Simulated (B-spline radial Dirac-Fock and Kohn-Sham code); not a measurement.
Pa: scattering cross sections and density moments

System: the Pa atom, configuration 1s2 2s2 2p6 3s2 3p6 3d10 4s2 4p6 4d10 4f14 5s2 5p6 5d10 5f2 6s2 6p6 6d1 7s2.

Level of theory: configuration-average Dirac-Fock orbitals; a radial atomic solver.

| Item | Value |
| --- | --- |
| Sum of ⟨r⟩ | 59.05 bohr |
| Sum of ⟨r²⟩ | 111.5 bohr² |
| Sum of ⟨1/r⟩ | 771.18 per bohr |
| Langevin diamagnetic susceptibility | -88.3 × 10⁻⁶ cm³/mol |
| Lamb shielding (α²/3)Σ⟨1/r⟩ | 13690 ppm |

Coherent scattering is the Thomson cross section weighted by f₀², without anomalous dispersion; incoherent scattering is Klein-Nishina weighted by S. The Lamb formula is the non-relativistic shielding expression. Electron correlation is left out.

```
hν (keV)  coherent (b)  incoherent (b)  incoherent per electron (b)
       1          5239           1.761                       0.0193
       2          4740           4.139                       0.0455
       5          3411           10.19                        0.112
  8.0478          2525           14.82                        0.163
      10          2123           17.29                        0.190
 17.4793          1215           24.30                        0.267
      20          1035           25.95                        0.285
      30         609.4           30.70                        0.337
      50         295.0           35.49                        0.390
     100         96.64           37.31                        0.410
     200         28.88           33.96                        0.373
     500         5.357           25.57                        0.281
    1000         1.414           18.99                        0.209
```

Incoherent scattering overtakes coherent scattering between 100 and 200 keV.

Values without a named source are computed, but for edge energies of neutral atoms, which are taken from tables.
